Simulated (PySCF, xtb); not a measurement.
Si(CCH)2(Cl)(F) (C₄H₂ClFSi), SMILES Cl[Si](C#C)(C#C)F.

xtb with GFN2-xTB at its own geometry gives an orbital gap of 5.16 eV and a dipole moment of 2.16 D.

Geometry optimised at ωB97X-D3(BJ)/def2-SVP. This is a generated structure with no PubChem entry under its InChIKey; it may be hypothetical.

### Question
What does PBE0/def2-TZVP in PySCF give? (Estimate from the structure and the level; the computed values follow.)

### Answer
gap 7.32 eV (levels -8.66 and -1.34 eV), dipole 2.51 D.
